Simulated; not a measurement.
Valence configurations of Md2+ (all share [Rn]). Method: scalar-relativistic Kohn-Sham, r2SCAN, spin-polarised, spherical densities, finite nucleus; open shells are filled with parallel spins first (spin-orbit coupling, left out, can overturn this in heavy ions); meta-GGA in the generalised Kohn-Sham scheme; Fermi nuclear charge, rms radius 5.89 fm (estimated from 0.836 A^(1/3) + 0.57 fm); computed with a radial shooting solver on a logarithmic mesh with Libxc functionals. Energies are relative to 5f13; eigenvalues in eV for spin up.

5f13: E (eV) 0.000; moment (Bohr magnetons) 1; e(5f) -20.686
5f12 6d1: E (eV) 8.471; moment (Bohr magnetons) 3; e(5f) -25.984; e(6d) -14.712
5f12 7p1: E (eV) 12.541; moment (Bohr magnetons) 3; e(5f) -29.401; e(7p) -12.690
5f12 7s1: E (eV) 6.183; moment (Bohr magnetons) 3; e(5f) -27.687; e(7s) -18.311
5f10 7s1 7p2: E (eV) 46.294; moment (Bohr magnetons) 7; e(5f) -45.884; e(7p) -15.955; e(7s) -24.105
5f9 6d1 7s1 7p2: E (eV) 65.577; moment (Bohr magnetons) 9; e(5f) -51.668; e(6d) -26.033; e(7p) -16.378; e(7s) -25.144
5f11 7p2: E (eV) 30.442; moment (Bohr magnetons) 5; e(5f) -38.305; e(7p) -14.793
5f12.5 7p0.5: E (eV) 5.673; moment (Bohr magnetons) 2; e(5f) -25.024; e(7p) -11.379
5f8 6d2 7s1 7p2: E (eV) 87.305; moment (Bohr magnetons) 11; e(5f) -57.473; e(6d) -27.978; e(7p) -16.731; e(7s) -26.064
5f9 6d1 7p3: E (eV) 74.256; moment (Bohr magnetons) 9; e(5f) -53.204; e(6d) -27.001; e(7p) -17.047

NIST lists [Rn] 5f13 as the ground configuration; this level of theory agrees among the configurations tried. The energies are those of spherical high-spin densities, not of single terms.

Time and hardware: 10 timed runs behind this took 0.4 to 0.42 s of wall time each (median 0.41 s), on one thread (processor not recorded).
